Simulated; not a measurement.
The numbers below are computed, except where a source is named.
All-electron atom: Fm59+ in [Kr] 4d5. Code: a radial shooting solver on a logarithmic mesh with Libxc functionals. Model: scalar-relativistic Kohn-Sham, PBEsol, spin-polarised, spherical densities, finite nucleus; open shells are filled with parallel spins first (spin-orbit coupling, left out, can overturn this in heavy ions); Fermi nuclear charge, rms radius 5.89 fm (estimated from 0.836 A^(1/3) + 0.57 fm). Some entries of the table are withheld. Estimate them.

| orbital | occ. | eigenvalue (eV) | <r^2> (bohr^2) |
|---|---|---|---|
| 1s up | 1 | -145856.3 | 0.0002051 |
| 1s down | 1 | -145856.1 | 0.0002051 |
| 2s up | 1 | -30877.96 | 0.003025 |
| 2s down | 1 | -30869.68 | 0.003024 |
| 2p up | 3 | -25481.29 | 0.002840 |
| 2p down | 3 | -25473.86 | 0.002840 |
| 3s up | 1 | -10374.25 | 0.01906 |
| 3s down | 1 | -10369.43 | 0.01904 |
| 3p up | 3 | -8891.175 | 0.02099 |
| 3p down | 3 | -8885.861 | 0.02097 |
| 3d up | 5 | (1) | 0.01745 |
| 3d down | 5 | (2) | 0.01744 |
| 4s up | 1 | -4797.500 | 0.07615 |
| 4s down | 1 | -4777.340 | 0.07618 |
| 4p up | 3 | -4259.852 | 0.08642 |
| 4p down | 3 | -4240.049 | 0.08654 |
| 4d up | 5 | -3825.722 | (3) |
| 4d down | 0 | -3805.779 | (4) |

Answer. 
(1) 3d up eigenvalue (eV): -7797.623
(2) 3d down eigenvalue (eV): -7790.133
(3) 4d up <r^2> (bohr^2): 0.08633
(4) 4d down <r^2> (bohr^2): 0.08649

The run behind this took 0.19 s on one thread (processor not recorded).
